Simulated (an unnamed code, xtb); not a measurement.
Final energies of C3H6Ge (drawn as C#C[CH2][GeH3]), multiplicity 1 in kcal/mol relative to the start "bond C3-H7 stretched by 0.5 A", each level at its own relaxed geometry (xtb for GFN2-xTB, else the unnamed code in def2-TZVP; the unnamed code runs restricted). A star marks a level that ends at another structure (bonds, symmetry or shape) than PBE0. These are local relaxations, not a global search.

The structure taken as zero, at PBE0/def2-TZVP:

```xyz
10

C      2.3712     0.3522     0.1748
C      1.3128    -0.2164     0.1490
C      0.0200    -0.8553     0.1113
Ge    -1.4233     0.4629    -0.1913
H      3.3132     0.8459     0.1991
H     -0.1858    -1.3739     1.0514
H     -0.0248    -1.5975    -0.6902
H     -2.7738    -0.2754    -0.2116
H     -1.1957     1.1634    -1.5380
H     -1.4140     1.4943     0.9455
```
Charge 0, spin multiplicity 1.

Some of these ends are very flat (a mode under 20 cm⁻¹), so their symmetry is not resolved and earns no star.

```tsv
start	ends at PBE0 as	GFN2-xTB	PBE	PBE0
bond C3-H7 stretched by 0.5 A	same bonds (Cs)	0.0	0.0	0.0
every atom displaced at random, sigma 0.45 A	[GeH3][CH]1C=C1 (Cs)	20.7	20.5	20.5
H5 moved onto Ge4	complex of C3H2 + GeH4 (closest contact H···H 3.1 Å) (C1)	88.5*	84.6	88.4
```

* H5 moved onto Ge4, GFN2-xTB: complex of C3H2 + GeH4 (closest contact C···H 2.7 Å) (C1); against PBE0: Ge–H 1.48/1.49 against 1.53/1.54 Å; sorted bond angles differing by up to 22°.

The multiplicity was held at 1 in all runs; other spin states were not compared.
H5 moved onto Ge4 at PBE0: Distances between the pieces and their soft modes are only loosely converged.
